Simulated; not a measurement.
Spin states of OTa ([O]=[Ta]). Each multiplicity (2, 4) was relaxed separately from this start (or a copy with other small noise):

```xyz
2

Ta     0.0224    -0.0207    -0.8562
O     -0.0224     0.0207     0.8562
```

Charge 0. Energies are electronic, without zero-point terms. Only these multiplicities were tried. The multiplicity alone is fixed; the spatial state is the one that the search reached.

**Question.** Which multiplicity is lowest with B3LYP (VWN5)/def2-TZVP with def2 ECPs (unrestricted), and by how much?

**Answer.** Doublet < quartet. The doublet lies lowest; the quartet follows 10.8 kcal/mol above it.

```json
[
 {"state": "doublet", "ΔE (kcal/mol)": "0.0", "<S²>": "0.76", "point group": "C∞v", "bonding": "same bonds", "Hessian": "minimum"},
 {"state": "quartet", "ΔE (kcal/mol)": "10.8", "<S²>": "3.76", "point group": "C∞v", "bonding": "same bonds", "Hessian": "minimum"}
]
```

- doublet: Bonds (Å): Ta1–O2 1.694.
- quartet: Bonds (Å): Ta1–O2 1.711.

Spin–orbit coupling is left out, which matters for heavy atoms.
